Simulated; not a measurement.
A set of 12 reactions (redistribution), with CCSD(T)/CBS values in kJ/mol:

```
                                                                          reaction     ΔE
               `[F][GeH2][GeH3]` + `CC(O)[SeH]` → `[GeH3][GeH3]` + `CC(O)(F)[SeH]`   77.7
       `O[SiH2][GeH2][SH]` + `C=N[SiH2]C` → `C=N[SiH2][SiH2]O` + `[CH3][GeH2][SH]`   28.3
                       `FCBCF` + `[AlH2][NH][SiH3]` → `FC[BH][AlH2]` + `FCN[SiH3]`  157.2
 `[OH][GeH2][SnH3]` + `O[SiH2]O[SiH2]F` → `O[SiH2][O][GeH2][OH]` + `F[SiH2][SnH3]`   96.3
`OC[SiH](F)S` + `C[N](C)[In]([NH2])[Cl]` → `N[SiH](F)CO` + `C[N](C)[In]([SH])[Cl]`  -88.1
                       `[NH2][Cd][F]` + `CSC#C[SeH]` → `C[S][Cd][F]` + `NC#C[SeH]`  -52.1
            `[NH2][Cd][F]` + `CC(C)[SiH](F)F` → `C[CH](C)[Cd][NH2]` + `F[SiH](F)F`  -80.2
              `O=C[SiH2][SiH3]` + `OC1(O)CB1F` → `O=C[SiH](F)[SiH3]` + `OC1(O)BC1`  -14.2
             `O[SiH](F)NBS` + `F[SiH2]C[SiH3]` → `[SiH3]CBS` + `O[SiH](F)N[SiH2]F`   23.9
   `C[Si](F)(Cl)C#N` + `O=C=[N][GaH][Cl]` → `C[Si](F)(Cl)N=C=O` + `N#[C][GaH][Cl]`  -24.3
 `C[SiH2][Se]C` + `[OH][GeH2][SiH](O)Cl` → `C[Se][GeH2][OH]` + `C[SiH2][SiH](O)Cl`   10.8
               `B[BH][GeH3]` + `C[S][Zn][NH2]` → `CS[BH][GeH3]` + `[BH2][Zn][NH2]`   -5.9
```

Calculated with an electronic-structure code (gas phase, PBE0-D4/def2-TZVP geometries, no zero-point term in ΔE). CBS: MP2 limit from def2 TZ/QZ plus the TZ coupled-cluster correction, frozen cores. Functionals use def2-TZVPP. B3LYP here is the variant with VWN-RPA as its local correlation; programs differ in this. def2 core potentials past Kr. For Cd, Ga, Ge, In, Se, Sn outer-core shells are correlated without core-valence functions, which leaves a few kJ/mol of doubt a bond. Scalar relativity is left out up to krypton. One conformer a species, not always the lowest. Close contacts that the SMILES don't draw, and that count in the energies: Al···F 2.14 Å in `FC[BH][AlH2]`.

Task: Give the mean, mean absolute and largest difference (level minus CCSD(T)/CBS, kJ/mol) for: r2SCAN-D4, ωB97X-V, ωB97M-V, r2SCAN, PBE0, B3LYP, HF/def2-TZVPP, MP2/def2-TZVPP, SCS-MP2/def2-TZVPP, CCSD/def2-TZVPP, CCSD(T)/def2-TZVPP, SCS-MP2/def2-QZVPP, MP2/CBS(def2), CCSD/CBS(def2). (Best estimate.)

Result: The calculation gave: 
```json
{"level": "r2SCAN-D4", "mean": "-0.5", "mean absolute": "3.4", "largest": "-13.1"}
{"level": "ωB97X-V", "mean": "-1.0", "mean absolute": "4.8", "largest": "15.6"}
{"level": "ωB97M-V", "mean": "-0.6", "mean absolute": "3.9", "largest": "-9.6"}
{"level": "r2SCAN", "mean": "-0.5", "mean absolute": "3.4", "largest": "-12.9"}
{"level": "PBE0", "mean": "-1.3", "mean absolute": "5.5", "largest": "-13.2"}
{"level": "B3LYP", "mean": "0.4", "mean absolute": "3.8", "largest": "-7.8"}
{"level": "HF/def2-TZVPP", "mean": "-1.0", "mean absolute": "11.3", "largest": "-32.3"}
{"level": "MP2/def2-TZVPP", "mean": "-0.7", "mean absolute": "5.3", "largest": "-22.2"}
{"level": "SCS-MP2/def2-TZVPP", "mean": "-0.3", "mean absolute": "4.7", "largest": "-14.2"}
{"level": "CCSD/def2-TZVPP", "mean": "-1.3", "mean absolute": "2.6", "largest": "-6.4"}
{"level": "CCSD(T)/def2-TZVPP", "mean": "-1.6", "mean absolute": "3.6", "largest": "-9.1"}
{"level": "SCS-MP2/def2-QZVPP", "mean": "0.7", "mean absolute": "3.7", "largest": "10.1"}
{"level": "MP2/CBS(def2)", "mean": "0.8", "mean absolute": "4.4", "largest": "-13.1"}
{"level": "CCSD/CBS(def2)", "mean": "0.3", "mean absolute": "2.6", "largest": "-6.4"}
```

The largest T1 diagnostic in the set is 0.016, for `[NH2][Cd][F]` (customary mark 0.02).

CCSD(T)/CBS is a level of theory with its own doubt, and the functionals carry their triple-zeta basis error, so these figures describe this set and don't rank the functionals.

Wall-clock times of runs on species here (5 to 14 atoms): PBE0-D4/def2-TZVPP single point (47 runs), 1.3 to 15 s each on 2 to 4 threads, plus one NVIDIA H100 GPU for 5 of the runs; CCSD(T)/def2-QZVPP single point (3 runs), 6 to 18 s each on one NVIDIA H100 GPU, with 2 threads; B97M-V/def2-TZVPP single point (36 runs), 3.3 to 32 s each on 2 to 4 threads, plus one NVIDIA H100 GPU for 3 of the runs; wB97M-V/def2-TZVPP single point (47 runs), 3.8 to 44 s each on 2 to 4 threads, plus one NVIDIA H100 GPU for 5 of the runs; PBE0-D4/def2-TZVP relaxation (47 runs), 9.5 s to 3.8 min each on 2 to 4 threads, plus one NVIDIA H100 GPU for 8 of the runs; PBE0-D4/def2-TZVP vibrational analysis (34 runs), 31 s to 3.5 min each on 2 to 4 threads, plus one NVIDIA H100 GPU for 3 of the runs. They ran on various AMD EPYC, Arm Neoverse and Intel Xeon processors (where recorded). Some hosts and some GPUs were shared, so the times are rough. The program was a development build.
